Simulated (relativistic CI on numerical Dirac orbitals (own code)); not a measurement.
A reference radial Dirac CI calculation of Bk+ gave the lowest total energy -32105.32919 Ha in 30 SCF steps, from this input:

```
atom Bk  Z=97  charge=1  electrons=96
nucleus A=247  rms_radius_fm=5.8153
hamiltonian dirac-coulomb  breit=on  qed=on  c_scale=1
orbitals kli  potential=per-configuration
slater_scale 1
correlation none
mixing on
grid step=0.0125 r_max=161.8
scf mixing=0.4 start=green max_iterations=150 tolerance=2e-08 node_fill=0.05
configurations
  [Rn] 5f9 7s
  [Rn] 5f8 7s2
end
```

One setting was then changed, and the output read:

```
SCF 1: [Rn] 5f9 7s
 iter      energy (Ha)   residual   last orbital (Ha)
    1    -32147.574000   2.43e+00     -0.65226
    2    -32180.044562   9.70e-01     -0.45203
    3    -32182.469851   5.01e-01     -0.49557
    4    -32183.269145   1.51e-01     -0.55702
    5    -32183.269304   1.29e-01     -0.54642
    6    -32183.261902   1.29e-01     -0.44715
    7    -32183.281942   6.20e-02     -0.33039
    8    -32183.282135   3.41e-02     -0.37032
    9    -32183.282562   3.60e-03     -0.41953
   10    -32183.282970   4.34e-04     -0.41365
   11    -32183.282969   5.23e-04     -0.41412
   12    -32183.282983   2.39e-06     -0.41326
   13    -32183.282983   5.26e-06     -0.41326
   14    -32183.282982   1.96e-07     -0.41326
   15    -32183.282982   7.38e-08     -0.41326
   16    -32183.282982   2.08e-08     -0.41326
   17    -32183.282982   7.19e-09     -0.41326
SCF 2: [Rn] 5f8 7s2
 iter      energy (Ha)   residual   last orbital (Ha)
    1    -32150.309692   2.37e+00     -0.65226
    2    -32179.906706   9.91e-01     -0.47180
    3    -32182.621259   4.43e-01     -0.45624
    4    -32183.241131   8.25e-02     -0.45918
    5    -32183.236774   6.54e-02     -0.44748
    6    -32183.252291   1.88e-02     -0.45018
    7    -32183.255158   4.55e-03     -0.45253
    8    -32183.254911   8.86e-04     -0.45215
    9    -32183.254863   1.70e-04     -0.45206
   10    -32183.254849   3.29e-06     -0.45205
   11    -32183.254849   5.70e-07     -0.45205
   12    -32183.254849   1.19e-08     -0.45205
orbital energies (Ha): 5d3/2 -4.9996  5d5/2 -4.5767  6s -2.3056  6p1/2 -1.5343  6p3/2 -1.0862  5f5/2 -0.4772  5f7/2 -0.4244  7s -0.4133
configuration averages (Ha): Dirac-Coulomb, Breit, QED
  5f9 7s                      -32183.282982   45.710100   32.529227
  5f8 7s2                     -32183.254849   45.714128   32.530974
levels: no., configuration, term, J, E (cm-1), weight
   1 5f8 7s2                7F   6                0.0  0.81
   2 5f8 7s2                7F   5             4434.6  0.87
   3 5f8 7s2                7F   4             4983.5  0.66
   4 5f9 7s                 7H*  8             5304.3  0.80
   5 5f8 7s2                7F   3             7374.3  0.78
   6 5f9 7s                 5H*  7             7836.4  0.52
   7 5f8 7s2                7F   2             8241.9  0.74
   8 5f8 7s2                7F   1             9339.6  0.79
   9 5f8 7s2                7F   0             9676.9  0.78
  10 5f9 7s                 7H*  7            11925.2  0.62
  11 5f9 7s                 7H*  6            12422.5  0.52
  12 5f9 7s                 7F*  5            13669.9  0.45
  13 5f9 7s                 7F*  6            13755.1  0.42
  14 5f9 7s                 7H*  5            14463.8  0.42
lowest total energy -32105.308693 Ha
end: converged
```

Problem. Which setting was changed?
A. charge
B. configuration list
C. speed of light
D. node fill of the KLI weights

Solution. D. The node fill of the KLI weights 0.
